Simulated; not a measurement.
Species: the curium ion Cm4+. Configuration: [Xe] 4f14 5d10 5f6 6s1.5 6p6 7p0.5 (fractional occupations, a model configuration). All-electron calculation, Dirac Kohn-Sham, RPBE, spin-unpolarised, spherical densities, point nucleus; open shells fill j = l - 1/2 first. Program: a radial shooting solver on a logarithmic mesh with Libxc functionals.

Normalised radial functions P(r) = r R(r) (large component), r in bohr:

r	5d3/2	5d5/2	6p1/2
0.00115	0.0001	0.0000	0.0168
0.001338	0.0002	0.0000	0.0192
0.001571	0.0003	0.0001	0.0222
0.001828	0.0004	0.0001	0.0255
0.002146	0.0005	0.0002	0.0296
0.002518	0.0007	0.0003	0.0345
0.002931	0.0010	0.0004	0.0399
0.00344	0.0014	0.0006	0.0467
0.004005	0.0020	0.0010	0.0543
0.004699	0.0029	0.0015	0.0636
0.005471	0.0042	0.0023	0.0738
0.00642	0.0061	0.0035	0.0862
0.007474	0.0087	0.0053	0.0996
0.008771	0.0126	0.0081	0.1153
0.01029	0.0183	0.0123	0.1322
0.01198	0.0259	0.0182	0.1489
0.01406	0.0372	0.0273	0.1661
0.01637	0.0521	0.0395	0.1805
0.01921	0.0736	0.0577	0.1913
0.02236	0.1010	0.0815	0.1948
0.02624	0.1389	0.1152	0.1877
0.03055	0.1847	0.1569	0.1672
0.03585	0.2437	0.2121	0.1279
0.04207	0.3124	0.2781	0.0688
0.04898	0.3828	0.3481	-0.0042
0.05748	0.4542	0.4223	-0.0922
0.06692	0.5072	0.4824	-0.1748
0.07853	0.5299	0.5178	-0.2425
0.09142	0.5009	0.5059	-0.2681
0.1073	0.3988	0.4254	-0.2354
0.1249	0.2257	0.2731	-0.1399
0.1466	-0.0271	0.0374	0.0171
0.172	-0.3161	-0.2456	0.1946
0.2002	-0.5664	-0.5050	0.3284
0.235	-0.7287	-0.6940	0.3725
0.2735	-0.7224	-0.7261	0.2861
0.321	-0.5122	-0.5612	0.0678
0.3737	-0.1388	-0.2241	-0.2020
0.4385	0.3582	0.2530	-0.4485
0.5105	0.8195	0.7188	-0.5480
0.5991	1.1761	1.1029	-0.4475
0.7031	1.3215	1.2892	-0.1474
0.8185	1.2558	1.2624	0.2418
0.9605	1.0301	1.0660	0.6383
1.118	0.7510	0.7990	0.9012
1.312	0.4715	0.5173	1.0021
1.528	0.2655	0.3008	0.9353
1.793	0.1247	0.1466	0.7464
2.087	0.0518	0.0633	0.5234
2.449	0.0169	0.0217	0.3099
2.874	0.0044	0.0060	0.1560
3.346	0.0010	0.0014	0.0687
3.926	0.0001	0.0002	0.0236
4.571	0.0000	0.0000	0.0069
5.364	0.0000	0.0000	0.0014
6.244	0.0000	0.0000	0.0002
7.328	0.0000	0.0000	0.0000
8.531	0.0000	0.0000	0.0000
10.01	0.0000	0.0000	0.0000

5d3/2: eigenvalue -170.64 eV, 2 radial nodes at r = 0.144, 0.392 bohr, <r> = 0.787 bohr, 90 % of the charge inside 1.14 bohr. 5d5/2: eigenvalue -159.64 eV, 2 radial nodes at r = 0.150, 0.404 bohr, <r> = 0.814 bohr, 90 % of the charge inside 1.18 bohr. 6p1/2: eigenvalue -75.665 eV, 4 radial nodes at r = 0.0486, 0.144, 0.334, 0.746 bohr, <r> = 1.45 bohr, 90 % of the charge inside 2.06 bohr.

Timing: the calculation behind this needed 0.19 s on one thread (processor not recorded).
